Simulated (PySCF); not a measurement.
C₅H₉FGe.
Geometry (GFN2-xTB, Å), atoms numbered from 1 in this order:
```
atom  x, y, z in Å
C1    -2.0284   -0.2224    0.0127
C2    -0.7355    0.2779   -0.6323
Ge3    0.6603   -1.1316   -0.8378
C4     1.8466   -0.2901    0.5155
C5     1.1499    1.0000    0.8196
C6    -0.0289    1.2399    0.2707
F7    -0.6897    2.3966    0.5214
H8    -1.8084   -0.7498    0.9403
H9    -2.6916    0.6112    0.2392
H10   -2.5437   -0.9060   -0.6597
H11   -0.9844    0.7875   -1.5667
H12    1.2629   -1.2239   -2.2148
H13    0.1625   -2.5045   -0.4759
H14    2.8568   -0.0990    0.1516
H15    1.9457   -0.8890    1.4226
H16    1.6183    1.7122    1.4822
```

PySCF, density fitting, gas phase, GFN2-xTB geometry. The standard run uses grid level 2 after a coarse-grid start, the def2-universal JK fitting basis (with tight functions added where the orbital basis needs them), an energy threshold of 1e-9 Eh and DIIS. The changed runs have no coarse-grid stage.

Q: Standard PBE0/def2-SVPD: E = -2371.718271 Eh, HOMO -7.030 eV, LUMO 0.223 eV, dipole 1.521 D, 12 cycles (coarse-grid cycles included). What changes at PBE0/def2-SVPD with: start guess atom, damping 0.2 at the start, DIIS from the seventh cycle?

A: E = -2371.718271 Eh (0.000 mEh), HOMO -7.030 eV (0.000), LUMO 0.223 eV (0.000), dipole 1.521 D (0.000), 15 SCF cycles. The result matches the standard run within 0.02 mEh and 0.003 eV; such settings steer the iterations and don't enter the energy expression.

The cycles:
```
cycle   1  E = -2371.3998200135  dE =  2.110e+00  |g| = 1.117e+00  |ddm| = 7.029e+00
cycle   2  E = -2371.5096740293  dE = -1.099e-01  |g| = 8.803e-01  |ddm| = 3.189e+00
cycle   3  E = -2371.5655278807  dE = -5.585e-02  |g| = 7.746e-01  |ddm| = 2.630e+00
cycle   4  E = -2371.5884190585  dE = -2.289e-02  |g| = 7.062e-01  |ddm| = 2.385e+00
cycle   5  E = -2371.5946390139  dE = -6.220e-03  |g| = 7.118e-01  |ddm| = 2.206e+00
cycle   6  E = -2371.4127013245  dE =  1.819e-01  |g| = 1.100e+00  |ddm| = 2.733e+00
cycle   7  E = -2370.8902999201  dE =  5.224e-01  |g| = 1.896e+00  |ddm| = 4.629e+00
cycle   8  E = -2371.7095223549  dE = -8.192e-01  |g| = 2.066e-01  |ddm| = 3.113e+00
cycle   9  E = -2371.7166478921  dE = -7.126e-03  |g| = 9.531e-02  |ddm| = 3.327e-01
cycle  10  E = -2371.7182622919  dE = -1.614e-03  |g| = 5.647e-03  |ddm| = 1.122e-01
cycle  11  E = -2371.7182681989  dE = -5.907e-06  |g| = 3.199e-03  |ddm| = 2.381e-02
cycle  12  E = -2371.7182705282  dE = -2.329e-06  |g| = 1.019e-03  |ddm| = 7.788e-03
cycle  13  E = -2371.7182707798  dE = -2.516e-07  |g| = 2.945e-04  |ddm| = 2.101e-03
cycle  14  E = -2371.7182707979  dE = -1.809e-08  |g| = 4.568e-05  |ddm| = 5.727e-04
cycle  15  E = -2371.7182707983  dE = -4.225e-10  |g| = 1.201e-05  |ddm| = 1.173e-04
```

Q: Standard PBE0/pcSseg-1: E = -2371.925013 Eh, HOMO -6.994 eV, LUMO 0.508 eV, dipole 1.542 D, 12 cycles (coarse-grid cycles included). What changes at PBE0/pcSseg-1 with: energy threshold 1e-06 Eh, damping 0.1 at the start, DIIS from the seventh cycle?

A: E = -2371.925013 Eh (0.000 mEh), HOMO -6.996 eV (-0.002), LUMO 0.507 eV (-0.001), dipole 1.543 D (+0.001), 13 SCF cycles. The result matches the standard run within 0.02 mEh and 0.003 eV; such settings steer the iterations and don't enter the energy expression.

The cycles:
```
cycle   1  E = -2371.8291980277  dE =  1.733e-01  |g| = 9.812e-01  |ddm| = 3.702e+00
cycle   2  E = -2371.8233351432  dE =  5.863e-03  |g| = 8.880e-01  |ddm| = 1.022e+00
cycle   3  E = -2371.7951989915  dE =  2.814e-02  |g| = 9.788e-01  |ddm| = 1.095e+00
cycle   4  E = -2371.7387268942  dE =  5.647e-02  |g| = 1.090e+00  |ddm| = 1.262e+00
cycle   5  E = -2371.6391924907  dE =  9.953e-02  |g| = 1.285e+00  |ddm| = 1.521e+00
cycle   6  E = -2371.1982205358  dE =  4.410e-01  |g| = 1.924e+00  |ddm| = 2.192e+00
cycle   7  E = -2370.4276690819  dE =  7.706e-01  |g| = 2.668e+00  |ddm| = 3.313e+00
cycle   8  E = -2371.9168121387  dE = -1.489e+00  |g| = 1.893e-01  |ddm| = 2.203e+00
cycle   9  E = -2371.9178599549  dE = -1.048e-03  |g| = 1.737e-01  |ddm| = 2.818e-01
cycle  10  E = -2371.9248480770  dE = -6.988e-03  |g| = 2.767e-02  |ddm| = 1.652e-01
cycle  11  E = -2371.9249948102  dE = -1.467e-04  |g| = 9.530e-03  |ddm| = 2.904e-02
cycle  12  E = -2371.9250123521  dE = -1.754e-05  |g| = 1.464e-03  |ddm| = 9.097e-03
cycle  13  E = -2371.9250127718  dE = -4.197e-07  |g| = 6.395e-04  |ddm| = 1.900e-03
```

Wall time of the runs with 16 atoms in the input: PBE0/pcSseg-1 NMR shielding (2 runs), 31 to 37 s each; TDDFT PBE0/def2-SVPD (2 runs), 57 to 92 s each. They ran on one thread of Arm Neoverse V1 or Arm Neoverse V2. The times give a sense of scale, and aren't a controlled comparison. The hosts were shared with other jobs.
